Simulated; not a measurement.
PBE against PBE0 for CH6AlN (SMILES C[NH][AlH2]), multiplicity 1. Each level is taken at its own relaxed geometries (where no basis is named, def2-TZVP; correlated levels with the program's default frozen cores; DFT functionals carry a dispersion term only where D3 is named).

The structure compared is the lowest at PBE0 among those that both levels reach and that pass the checks made (modes over 15 cm⁻¹, clear bonding, no singlet with degenerate open orbitals and, where defined, T1 under 0.022 for singlets or 0.03 for open shells and <S²> within 0.1 of the pure value). Its geometry at PBE:

```xyz
9

C     -0.5253     0.5374     1.0474
N      0.5260     0.1083     0.1330
Al     0.3793    -0.7524    -1.4217
H     -1.5069     0.2458     0.6463
H     -0.5394     1.6327     1.1863
H     -0.4278     0.0752     2.0454
H      1.4520     0.3597     0.4752
H     -1.0895    -1.1237    -1.9159
H      1.7317    -1.0830    -2.1960
```
Charge 0, spin multiplicity 1.

| quantity | PBE | PBE0 | MP2 |
|---|---|---|---|
| mean Al–H bond (Å) | 1.593 | … | 1.577 |
| mean C–H bond (Å) | 1.103 | … | 1.093 |
| mean N–Al bond (Å) | 1.783 | … | 1.776 |
| mean N–C bond (Å) | 1.458 | … | 1.457 |
| mean N–H bond (Å) | 1.019 | … | 1.012 |
| highest mode (cm⁻¹) | 3478 | … | 3578 |
| harmonic zero-point energy (kcal/mol) | 41.17 | … | 43.03 |

Q: Estimate the withheld PBE0 values from the levels shown.

A: 
- mean Al–H bond (Å), PBE0: 1.584
- mean C–H bond (Å), PBE0: 1.095
- mean N–Al bond (Å), PBE0: 1.768
- mean N–C bond (Å), PBE0: 1.447
- mean N–H bond (Å), PBE0: 1.010
- highest mode (cm⁻¹), PBE0: 3600
- harmonic zero-point energy (kcal/mol), PBE0: 42.49

PBE − PBE0: mean Al–H bond (Å) +0.009; mean C–H bond (Å) +0.007; mean N–Al bond (Å) +0.015; mean N–C bond (Å) +0.011; mean N–H bond (Å) +0.009; highest mode (cm⁻¹) -122; harmonic zero-point energy (kcal/mol) -1.32.

The ab initio and DFT runs are restricted. MP2 started from a stationary point reached with PBE0/def2-TZVP. Only some starts were tried; other isomers or loose complexes may lie lower. Modes are matched by rank, not by symmetry. 

PBE0 is itself an approximate functional, so these are differences between two approximations. Differences are taken before rounding.
Bonds are judged by distance (1.2 times the sum of covalent radii, 1.32 for bridging hydrogen, 1.5 where pieces are held stiffly; atoms across a flat four-ring of two O, N, S or halogen bridges, and doubly bridged s-block atoms, are not joined).
